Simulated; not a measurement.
Results of a calculation; reference values are marked as such.
Exchange energies: the exact (Fock) value of the Kohn-Sham orbitals and density-functional approximations, as 100 (|E| - |E exact|)/|E exact|, negative where the magnitude is too small. Species: P3+ [Ne] 3s2; Th60+ [Ar] 3d10 4s2; B2+ [He] 2s1; Am+ [Rn] 5f7 7s1. Code: a radial shooting solver on a logarithmic mesh with Libxc functionals. Model: non-relativistic Kohn-Sham, LDA (Slater exchange, Perdew-Wang correlation), spin-polarised, spherical densities, point nucleus. Every spin shell is full or empty, so the densities are truly spherical. Functionals are evaluated on that one density, not self-consistently.

[
 {"functional": "exact (hartree)", "P3+": "-21.5798", "Th60+": "-279.801", "B2+": "-3.19714", "Am+": "-454.573"},
 {"functional": "LDA", "P3+": "-8.23", "Th60+": "-5.10", "B2+": "-13.34", "Am+": "-3.51"},
 {"functional": "PBE", "P3+": "-0.47", "Th60+": "-0.51", "B2+": "-1.25", "Am+": "-0.32"},
 {"functional": "revPBE", "P3+": "-0.01", "Th60+": "-0.32", "B2+": "+0.08", "Am+": "-0.25"},
 {"functional": "OPTX", "P3+": "+0.04", "Th60+": "+1.28", "B2+": "-0.12", "Am+": "+2.10"},
 {"functional": "WC", "P3+": "-1.60", "Th60+": "-1.00", "B2+": "-3.29", "Am+": "-0.57"},
 {"functional": "B86b", "P3+": "+0.18", "Th60+": "-0.08", "B2+": "-0.34", "Am+": "0.00"},
 {"functional": "APBE", "P3+": "+0.72", "Th60+": "+0.23", "B2+": "+0.32", "Am+": "+0.22"},
 {"functional": "TPSS", "P3+": "+0.30", "Th60+": "-0.42", "B2+": "+0.38", "Am+": "-0.46"},
 {"functional": "Tao-Mo", "P3+": "-0.03", "Th60+": "-0.94", "B2+": "+0.52", "Am+": "-0.82"},
 {"functional": "TASK", "P3+": "-3.07", "Th60+": "-2.22", "B2+": "-1.40", "Am+": "-1.70"}
]

Time and hardware: 4 timed runs behind this took 0.06 to 0.31 s of wall time each, on one thread (processor not recorded).
